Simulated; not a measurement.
A set of 12 reactions (silylene extrusion), with CCSD(T)/CBS values in kJ/mol:

```
                                          reaction     ΔE
               `C[Si](N)(O)Br` → `N[Si]Br` + CH₃OH  345.2
 `O[SiH2][SnH2][SiH3]` → `O[SiH]` + `[SiH3][SnH3]`  207.2
`O[SiH]([SiH3])[GeH3]` → `O[SiH]` + `[SiH3][GeH3]`  175.9
            `N#C[Si](N)(N)Cl` → `N#CN` + `N[Si]Cl`  292.7
              `C#C[SiH2]C=O` → `C#CC=O` + `[SiH2]`  262.8
        `[SiH3]C1C[AsH]1` → `C1C[AsH]1` + `[SiH2]`  244.7
  `O[SiH]([SiH3])[SeH]` → `O[SiH]` + `[SiH3][SeH]`  193.4
                     `CC[SiH2]S` → `CC` + `[SiH]S`  157.7
       `F[SiH](Cl)C(F)(F)F` → `F[Si]Cl` + `FC(F)F`  104.7
  `F[SiH2]C#[C][GeH3]` → `FC#[C][GeH3]` + `[SiH2]`  546.5
                  `CS[SiH](N)O` → `N[Si]O` + CH₃SH  200.4
                     `O[SiH2]PS` → `O[SiH]` + `PS`  209.1
```

Program: an electronic-structure code. Geometries: PBE0-D4/def2-TZVP. ΔE: electronic, gas phase. CCSD(T)/CBS adds triple-zeta CCSD(T) − MP2 to the extrapolated MP2 energy (def2 sets, frozen cores). This one scheme is used for every species. Functionals use def2-TZVPP. B3LYP here is the variant with VWN-RPA as its local correlation; programs differ in this. Elements past krypton have def2 core potentials. For As, Br, Ge, Se, Sn outer-core shells are correlated without core-valence functions, which leaves a few kJ/mol of doubt a bond. Scalar relativity is left out up to krypton. Each species was taken in one conformer, which may not be the lowest.

(1) Give the mean, mean absolute and largest difference (level minus CCSD(T)/CBS, kJ/mol) for: PBE-D4, r2SCAN-D4, ωB97X-V, ωB97M-V, PBE, PBE0, B3LYP, HF/def2-TZVPP, MP2/def2-TZVPP, CCSD/def2-TZVPP, CCSD(T)/def2-TZVPP, MP2/def2-QZVPP, SCS-MP2/def2-QZVPP, CCSD/CBS(def2). (Estimate.)

The largest T1 diagnostic in the set is 0.016, for `[SiH]S` (customary mark 0.02).

CCSD(T)/CBS is a level of theory with its own doubt, and the functionals carry their triple-zeta basis error, so these figures describe this set and don't rank the functionals.

Answers

(1) The calculation gave: 
| level | mean | mean absolute | largest |
| --- | --- | --- | --- |
| PBE-D4 | -9.1 | 12.4 | -39.6 |
| r2SCAN-D4 | 11.7 | 12.7 | 20.3 |
| ωB97X-V | 4.1 | 6.9 | 11.3 |
| ωB97M-V | -10.7 | 10.7 | -20.4 |
| PBE | -19.1 | 19.1 | -51.6 |
| PBE0 | -4.9 | 8.7 | -28.8 |
| B3LYP | -27.4 | 27.4 | -44.3 |
| HF/def2-TZVPP | -17.6 | 17.6 | -26.7 |
| MP2/def2-TZVPP | 10.0 | 10.0 | 17.9 |
| CCSD/def2-TZVPP | -10.8 | 10.8 | -16.2 |
| CCSD(T)/def2-TZVPP | -8.3 | 8.3 | -13.5 |
| MP2/def2-QZVPP | 15.0 | 15.0 | 26.7 |
| SCS-MP2/def2-QZVPP | 3.5 | 4.5 | 13.6 |
| CCSD/CBS(def2) | -2.5 | 2.5 | -5.8 |

Wall-clock times of runs on species here (3 to 12 atoms): PBE-D4/def2-TZVPP single point (31 runs), 0.3 to 5.5 s each on 2 to 4 threads; r2SCAN-D4/def2-TZVPP single point (31 runs), 0.55 to 9.5 s each on 2 to 4 threads; wB97X-V/def2-TZVPP single point (31 runs), 0.7 to 18 s each on 2 to 4 threads; PBE0-D4/def2-TZVP relaxation (31 runs), 1.3 to 75 s each on 2 to 4 threads, plus one NVIDIA H100 GPU for one of the runs; MP2/def2-QZVPP single point (19 runs), 3.9 to 35 s each on 2 to 4 threads, plus one NVIDIA H100 GPU for 2 of the runs; PBE0-D4/def2-TZVP vibrational analysis (25 runs), 0.9 s to 9 min each on 2 to 4 threads. They ran on various AMD EPYC, Arm Neoverse and Intel Xeon processors (where recorded). Some hosts and some GPUs were shared, so the times are rough. The program was a development build.
